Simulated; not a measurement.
Reactions of C6H12, SMILES `C=CCC(C)C`.

Calculated with an electronic-structure code (gas phase, PBE0-D4/def2-TZVP geometries, no zero-point term in ΔE). CCSD(T)/CBS adds triple-zeta CCSD(T) − MP2 to the extrapolated MP2 energy (def2 sets, frozen cores). This one scheme is used for every species, atoms too. No spin–orbit coupling; open shells (•) take unrestricted orbitals. Spin–orbit coupling would lower the free atoms: a little for C. Each species was taken in one conformer, which may not be the lowest.

Problem. Order these by ΔE at CCSD(T)/CBS, lowest first. (Best estimate.)
A. `C=CCC(C)C` + NH₃ → `CC(C)CN` + ethylene
B. `C=CCC(C)C` + H₂ → `C=CCCC` + CH₄
C. `C=CCC(C)C` + `[SH][AlH][SH]` → `[CH3][Al]([SH])[SH]` + `C=CCCC`
D. `C=CCC(C)C` → `C/C=C/CCC`
E. `C=CCC(C)C` → `C=CCCC` + `[CH2]` (triplet)
F. `C=CCC(C)C` → 6 C• + 12 H•
G. `C=CCC(C)C` + `BN` → `BNC=C` + `CC(C)C`

Solution. B (-63.7 kJ/mol), C (-43.6 kJ/mol), D (-5.4 kJ/mol), G (+5.7 kJ/mol), A (+45.4 kJ/mol), E (+439.4 kJ/mol), F (+7295.4 kJ/mol).

Largest T1 diagnostic: 0.013, for `BNC=C`.

Wall-clock times of runs on species here: PBE0-D4/def2-TZVP vibrational analysis (10 runs), 0.15 s to 4.1 min each. They ran on 2 to 4 threads of various AMD EPYC and Intel Xeon processors (where recorded). Some shared hosts; development build.
